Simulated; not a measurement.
Input and output for Ga(PH3)Et3 (C6H18GaP).

```yaml
crystal:
  periodic: [false, false, false]
  atoms:
    - {symbol: Ga, position_ang: [-0.001473, -0.004535, -0.547399]}
    - {symbol: P, position_ang: [0.005570, 0.020321, 2.086695]}
    - {symbol: H, position_ang: [-1.010549, 0.714547, 2.799702]}
    - {symbol: H, position_ang: [1.112590, 0.565063, 2.794213]}
    - {symbol: H, position_ang: [-0.078384, -1.198775, 2.814408]}
    - {symbol: C, position_ang: [1.983740, -0.006996, -0.772777]}
    - {symbol: C, position_ang: [2.687172, -1.243951, -0.209619]}
    - {symbol: H, position_ang: [2.406023, 0.913961, -0.328970]}
    - {symbol: H, position_ang: [2.190168, 0.076760, -1.857132]}
    - {symbol: H, position_ang: [3.783658, -1.219541, -0.348722]}
    - {symbol: H, position_ang: [2.511637, -1.361047, 0.876617]}
    - {symbol: H, position_ang: [2.321493, -2.170648, -0.683547]}
    - {symbol: C, position_ang: [-0.994840, 1.712968, -0.781882]}
    - {symbol: C, position_ang: [-0.271276, 2.947086, -0.238381]}
    - {symbol: H, position_ang: [-1.999454, 1.622268, -0.328034]}
    - {symbol: H, position_ang: [-1.180382, 1.838131, -1.866024]}
    - {symbol: H, position_ang: [-0.842213, 3.882632, -0.383232]}
    - {symbol: H, position_ang: [-0.073266, 2.865797, 0.847228]}
    - {symbol: H, position_ang: [0.710119, 3.088899, -0.721953]}
    - {symbol: C, position_ang: [-0.994443, -1.726563, -0.748505]}
    - {symbol: C, position_ang: [-2.418426, -1.710486, -0.188186]}
    - {symbol: H, position_ang: [-0.407852, -2.545203, -0.291128]}
    - {symbol: H, position_ang: [-1.022874, -1.963628, -1.829451]}
    - {symbol: H, position_ang: [-2.944153, -2.674910, -0.313759]}
    - {symbol: H, position_ang: [-2.434358, -1.483688, 0.894751]}
    - {symbol: H, position_ang: [-3.038228, -0.938449, -0.674933]}
basis:
  gaussian: {orbitals: def2-mTZVP}
magnetization: {spin_polarized: true, initial_magnetization: 2}
hamiltonian: {xc: {name: HF}}
correlation: {active_space: {window: {electrons: 6, orbitals: 2}}}
```

```sh
$ dft run in.yaml --threads 4 --pin off --events-out ev --progress --plain --max-ram 6963MiB
```

Shortened log:

```
Error: invalid value for `correlation.active_space`: it starts from restricted Hartree–Fock orbitals; set hamiltonian.xc: hf without magnetization.spin_polarized
```

The calculation behind this (26 atoms in its input) lasted 0.05 s of wall time on 4 threads of Intel Xeon Platinum 8488C. The host was shared, so the time is rough. The program was a development build.
